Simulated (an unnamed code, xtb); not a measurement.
## Relative energy of two isomers of C3H9FSi

Structure I: `C[Si](C)(C)F`, a singlet. Structure II: `CC[Si@H](C)F`, a singlet. Both are isolated molecules in the gas phase, relaxed with PBE0-D3(BJ)/def2-SVP; the shapes shown needn't be the lowest conformers.

I (Å):

```xyz
14

C    -2.7099    0.6955   -0.4186
C    -0.0749    1.7213    0.8301
C    -0.0867   -0.8873   -0.8281
F    -0.5456    1.6616   -1.9535
Si   -0.8543    0.7978   -0.5927
H    -3.1616    0.1979   -1.2908
H    -3.1546    1.6991   -0.3324
H    -2.9898    0.1229    0.4802
H    -0.2448    1.1932    1.7820
H     1.0124    1.8211    0.6880
H    -0.4993    2.7329    0.9241
H    -0.2561   -1.5236    0.0553
H     1.0003   -0.8079   -0.9842
H    -0.5186   -1.3996   -1.7018
```

II (Å):

```xyz
14

C    -0.1773   -1.2843   -2.4565
C    -0.0809   -0.1006   -1.4965
C    -0.9339   -1.7544    1.0002
F    -2.7546   -0.2609   -0.5699
Si   -1.2154   -0.2151   -0.0133
H    -1.2048   -1.4095   -2.8319
H     0.4803   -1.1562   -3.3302
H     0.1100   -2.2295   -1.9691
H    -0.3154    0.8427   -2.0201
H     0.9517    0.0186   -1.1206
H    -1.0986    1.0106    0.8321
H     0.0861   -1.7631    1.4167
H    -1.0610   -2.6607    0.3882
H    -1.6438   -1.8085    1.8395
```

Q: Which of the two would you expect CCSD(T)/def2-SVP + ΔMP2/def2-TZVPP electronic energies to favour?

A: Structure I; the calculation gives E(II) − E(I) = +14.2 kcal/mol.

The same difference at several levels:

```json
{"level": "GFN2-xTB", "geometry": "GFN2-xTB", "E(II) − E(I) (kcal/mol)": "−4.6", "departure from the last row (kcal/mol)": "−18.9", "job, with rough time for the two": "optimisation"}
{"level": "HF/STO-3G", "geometry": "GFN2-xTB", "E(II) − E(I) (kcal/mol)": "+14.1", "departure from the last row (kcal/mol)": "−0.1", "job, with rough time for the two": "single point, 0.38 s"}
{"level": "r2SCAN-D4/def2-SVP", "geometry": "GFN2-xTB", "E(II) − E(I) (kcal/mol)": "+14.4", "departure from the last row (kcal/mol)": "+0.2", "job, with rough time for the two": "single point, 4.7 s"}
{"level": "PBE0-D3(BJ)/def2-SVP", "geometry": "PBE0-D3(BJ)/def2-SVP", "E(II) − E(I) (kcal/mol)": "+13.4", "departure from the last row (kcal/mol)": "−0.8", "job, with rough time for the two": "optimisation, 41 s"}
{"level": "HF/def2-SVP", "geometry": "PBE0-D3(BJ)/def2-SVP", "E(II) − E(I) (kcal/mol)": "+12.4", "departure from the last row (kcal/mol)": "−1.8", "job, with rough time for the two": "part of the CCSD(T) run"}
{"level": "MP2/def2-SVP", "geometry": "PBE0-D3(BJ)/def2-SVP", "E(II) − E(I) (kcal/mol)": "+12.4", "departure from the last row (kcal/mol)": "−1.8", "job, with rough time for the two": "part of the CCSD(T) run"}
{"level": "CCSD(T)/def2-SVP", "geometry": "PBE0-D3(BJ)/def2-SVP", "E(II) − E(I) (kcal/mol)": "+11.7", "departure from the last row (kcal/mol)": "−2.6", "job, with rough time for the two": "single point"}
{"level": "CCSD(T)/def2-SVP + ΔMP2/def2-TZVPP", "geometry": "PBE0-D3(BJ)/def2-SVP", "E(II) − E(I) (kcal/mol)": "+14.2", "departure from the last row (kcal/mol)": "", "job, with rough time for the two": "single point, 48 s"}
```

As drawn, II has 1 C–C, 1 Si–H in place of 1 C–Si, 1 C–H.

GFN2-xTB puts the two in the other order. The largest departure from CCSD(T)/def2-SVP + ΔMP2/def2-TZVPP is that of GFN2-xTB, 18.9 kcal/mol. The last row adds to CCSD(T) the change of the MP2 difference between the two basis sets, here +2.6 kcal/mol.

With harmonic frequencies from PBE0-D3(BJ)/def2-SVP (ideal gas, rigid rotor, one conformer each, 298.15 K, 1 atm): the zero-point term adds +0.4 kcal/mol; ΔH is +14.3 and ΔG +13.9 kcal/mol.

The correlated steps freeze 9 core orbitals. Mirror images aren't counted in ΔG. Run with the unnamed code, xtb 6.7.1; the last row on 2 threads of Arm Neoverse V1 on a shared host.
